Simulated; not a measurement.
`CC(C)[SiH]` + `[NH2][InH2]` → `C[NH][InH2]` + `CC[SiH]` at 298.15 K and 1 bar (substitution at a C–C bond).

Computed with an electronic-structure code on PBE0-D4/def2-TZVP structures; ΔE is electronic, products minus reactants. CCSD(T)/CBS adds triple-zeta CCSD(T) − MP2 to the extrapolated MP2 energy (def2 sets, frozen cores). def2 core potentials past Kr. For In outer-core shells are correlated without core-valence functions, which leaves a few kJ/mol of doubt a bond.

```json
{"species": "`CC(C)[SiH]`", "CCSD(T)/CBS energy (Eh)": "-407.98328", "H − E (kJ/mol)": "280.1", "S (J/(mol·K))": "308.3"}
{"species": "`[NH2][InH2]`", "CCSD(T)/CBS energy (Eh)": "-246.90424", "H − E (kJ/mol)": "110.4", "S (J/(mol·K))": "281.1"}
{"species": "`C[NH][InH2]`", "CCSD(T)/CBS energy (Eh)": "-286.14916", "H − E (kJ/mol)": "189.3", "S (J/(mol·K))": "318.2"}
{"species": "`CC[SiH]`", "CCSD(T)/CBS energy (Eh)": "-368.72354", "H − E (kJ/mol)": "201.6", "S (J/(mol·K))": "291.2"}
```

H − E and S are ideal-gas, rigid-rotor, harmonic terms from PBE0-D4/def2-TZVP, for one conformer and one mirror image of each species. 1 Eh = 2625.50 kJ/mol, R = 8.31446 J/(mol·K).

Task: By hand: ΔE, ΔH, ΔS and ΔG.

Result: ΔE = (-286.14916) + (-368.72354) − (-407.98328) − (-246.90424) = 0.01482 Eh = 38.9 kJ/mol. Δ(H − E) = 189.3 + 201.6 − 280.1 − 110.4 = 0.4, so ΔH = 39.3 kJ/mol. ΔS = 318.2 + 291.2 − 308.3 − 281.1 = 20.0 J/(mol·K). ΔG = 39.3 − 298.15 × (20.0)/1000 = 33.3 kJ/mol.

Task: By hand: the equilibrium constant, and the temperature at which ΔG would vanish if ΔH and ΔS stayed fixed.

Result: log₁₀ K = −ΔG/(RT ln 10) = -5.8. ΔG = 0 at ΔH/ΔS = 1965 K.

ΔH outweighs TΔS. A doubt of 5 kJ/mol in ΔE shifts log₁₀ K by 0.9 here. Other conformers and mirror images would add mixing entropy, several J/(mol·K) or more a flexible species. These are equilibria of isolated gas molecules and say nothing of rates. Largest T1 diagnostic: 0.016 (customary marks: 0.02 for closed shells, 0.045 for open ones).

Wall times of runs on species here (6 to 12 atoms): PBE0-D4/def2-TZVP relaxation (4 runs), 8 to 37 s each; PBE0-D4/def2-TZVP vibrational analysis (4 runs), 35 s to 3.9 min each. They ran on 2 threads (processor not recorded). The program was a development build.
